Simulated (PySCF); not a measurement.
The geometry has Ih symmetry (within 0.05 Å) and had no frequency check at the DFT level, so a distortion to lower symmetry isn't ruled out.

Delta-SCF ions had no search for a lower state. 

Z-matrix (Å, degrees):
```
B
F 1 1.3923
B 1 1.7919 2 121.72
F 3 1.3923 1 121.72 2 0.00
B 3 1.7919 4 121.72 1 72.00
F 5 1.3923 3 121.72 4 0.00
B 5 1.7919 6 121.72 3 -144.00
F 7 1.3923 5 121.72 6 0.00
B 7 1.7919 8 121.72 5 72.00
F 9 1.3923 7 121.72 8 0.00
B 9 1.7919 10 121.72 7 -144.00
F 11 1.3923 9 121.72 10 0.00
B 11 1.7919 12 121.72 1 144.00
F 13 1.3923 11 121.72 12 0.00
B 13 1.7919 14 121.72 11 -72.00
F 15 1.3923 13 121.72 14 0.00
B 15 1.7919 16 121.72 7 -72.00
F 17 1.3923 15 121.72 16 0.00
B 17 1.7919 18 121.72 15 -144.00
F 19 1.3923 17 121.72 18 0.00
B 19 1.7919 20 121.72 17 72.00
F 21 1.3923 19 121.72 20 0.00
B 21 1.7919 22 121.72 19 -144.00
F 23 1.3923 21 121.72 22 0.00
```
Charge -2, spin multiplicity 1.

**Question.** Give the total energy, HOMO, vertical detachment energy (Delta-SCF), adiabatic detachment energy (no zero-point term) and hole reorganisation energy (four-point) at the level PBE0-D3(BJ)/def2-SVPD // B3LYP-D3(BJ)/def2-SVP in PySCF 2.14.0.

**Answer.** 
```yaml
total_energy: -1494.7809 Ha
HOMO: -0.53 eV
vertical detachment energy (Delta-SCF): 2.13 eV
adiabatic detachment energy (no zero-point term): 1.66 eV
hole reorganisation energy (four-point): 0.792 eV
```
